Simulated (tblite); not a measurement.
Compound: C₅H₁₀ClOSi (doublet state).
Z-matrix (Å and degrees, GFN2-xTB geometry), rows numbered from 1:
```
C 
C   1  1.3205
C   2  1.4886  1  123.85
Cl  3  1.7962  2  107.57  1   113.39
C   3  1.5344  2  113.16  1  -127.04
C   5  1.5299  3  109.94  2    53.42
O   5  1.3821  3  112.24  2   173.74
Si  7  1.6377  5  134.08  3    43.66
H   1  1.0775  2  121.78  3     1.14
H   1  1.0762  2  121.79  3  -179.10
H   2  1.0814  1  121.08  3   178.12
H   3  1.0927  2  111.68  1    -2.90
H   5  1.1028  3  108.22  2   -65.91
H   6  1.0860  5  110.83  3   -62.93
H   6  1.0874  5  109.74  3    57.81
H   6  1.0868  5  108.98  3   176.57
H   8  1.4599  7  111.86  5   -74.22
H   8  1.4502  7   98.21  5   162.89
```

Calculated harmonic vibrations of the isolated species, GFN2-xTB (tblite), most abundant isotopes, no scaling. Errors from tens to a few hundred cm⁻¹ against measured bands are possible. Modes of hydrogen on silicon can be 10 to 20 % off. One conformer, not necessarily the lowest. Open shells enter through the occupations alone, without spin polarisation, and single modes of such species can be off by tens of per cent.

Harmonic wavenumbers (cm⁻¹): 38.4, 67.3, 81.2, 130.2, 181.9, 200.8, 209.0, 257.3, 269.3, 303.9, 424.5, 437.0, 476.6, 609.4, 619.2, 649.1, 744.5, 765.2, 768.9, 896.2, 909.1, 953.4, 1012.6, 1020.3, 1091.3, 1116.0, 1136.0, 1172.2, 1196.0, 1220.6, 1289.2, 1301.8, 1322.8, 1395.0, 1408.9, 1473.1, 1488.7, 1705.6, 2255.4, 2357.2, 2840.4, 2954.3, 3039.4, 3047.7, 3048.9, 3071.2, 3104.7, 3135.1.

A = 2017, B = 1055, C = 752.9 MHz; mass 149.019 u (most abundant isotopes); point group C1, symmetry number 1; spin multiplicity 2.

Task: What is the zero-point energy?

Result: Half the sum of the wavenumbers: 29598 cm⁻¹ = 354.08 kJ/mol.

Task: Give the ideal-gas entropy at 298.15 K and 1 bar in the rigid-rotor, harmonic-oscillator model (classical rotation).

Result: Translation 171.26, rotation 124.20, vibration 137.82, spin (R ln 2) 5.76: S = 439.0 J/(mol K).

Task: And Cp and H(298.15 K) − H(0)?

Result: Cp = 167.72 J/(mol K), of which vibrations give 134.47 (their classical limit is 48 R = 399.1); H(298.15 K) − H(0) = 31.12 kJ/mol without the zero-point energy, 21.20 from vibrations.

Task: Which modes carry the vibrational entropy at 298.15 K?

Result: 38.4 cm⁻¹: 22.34; 67.3 cm⁻¹: 17.70; 81.2 cm⁻¹: 16.16; 130.2 cm⁻¹: 12.31; 181.9 cm⁻¹: 9.66; 200.8 cm⁻¹: 8.89 J/(mol K); the other 42 give 50.75 together.

Task: What must be added to the electronic energy to get the Gibbs energy at 298.15 K and 1 bar?

Result: ZPE + [H(298.15 K) − H(0)] − T·S = 354.08 + 31.12 − 130.90 = 254.30 kJ/mol.

Task: Blend soft modes into free rotors: weight 1/[1 + (100 cm⁻¹/ν̃)⁴] for the oscillator and the rest for a rotor with moment μB/(μ + B), μ = h/(8π²ν), B = 10⁻⁴⁴ kg m². What vibrational entropy results?

Result: 125.50 J/(mol K) in place of 137.82, which changes −T·S at 298.15 K by +3.67 kJ/mol.

Hindered rotation and anharmonicity are outside this model. Other conformers, if any are populated, would add a mixing term that is left out. The structure is chiral; the term R ln 2 for an equal mix with its mirror image is left out.

Run time: the GFN2-xTB harmonic vibrations run behind this (18 atoms in its input) took 0.62 s (wall time) on one thread of Arm Neoverse V2. The host was shared with other jobs.
